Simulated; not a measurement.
Results of a calculation; reference values are marked as such.
Species: Ts8+. Configuration: [Rn] 5f(5/2: 6, 7/2: 7) 6d10 (not the ground configuration). Code: a radial shooting solver on a logarithmic mesh with Libxc functionals. Model: Dirac Kohn-Sham, PBE, spin-unpolarised, spherical densities, finite nucleus; Fermi nuclear charge, rms radius 6.13 fm (estimated from 0.836 A^(1/3) + 0.57 fm).

Normalised radial functions P(r) = r R(r) (large component), r in bohr:

```
   r/bohr * 6p3/2 (the largest magnitude, 1.19, reaches the edge; | marks zero)
 0.002131                             *
 0.002461                             *
 0.002842                             |*
 0.003283                             |*
 0.003791                             |*
 0.004378                             |*
 0.005056                             |*
 0.005886                             | *
 0.006798                             | *
 0.007851                             |  *
 0.009067                             |  *
  0.01047                             |   *
  0.01209                             |   *
  0.01397                             |    *
  0.01626                             |    *
  0.01878                             |     *
  0.02169                             |     *
  0.02504                             |     *
  0.02892                             |    *
   0.0334                             |   *
  0.03858                             |  *
  0.04491                             *
  0.05186                           * |
   0.0599                        *    |
  0.06917                      *      |
  0.07989                     *       |
  0.09226                     *       |
   0.1066                        *    |
    0.124                            *|
   0.1433                             |   *
   0.1654                             |        *
   0.1911                             |          *
   0.2207                             |         *
   0.2548                             |    *
   0.2943                          *  |
   0.3426                  *          |
   0.3957              *              |
    0.457               *             |
   0.5278                     *       |
   0.6095                             | *
   0.7039                             |             *
   0.8129                             |                      *
   0.9464                             |                          *
    1.093                             |                         *
    1.262                             |                     *
    1.458                             |               *
    1.684                             |         *
    1.944                             |    *
    2.245                             | *
    2.614                             |*
    3.019                             *
    3.486                             *
    4.026                             *
```

6p3/2: eigenvalue -190.23 eV, 4 radial nodes at r = 0.0459, 0.127, 0.280, 0.591 bohr, <r> = 1.05 bohr, 90 % of the charge inside 1.48 bohr.

Cost: the calculation behind this needed 0.25 s of wall time on one thread (processor not recorded).
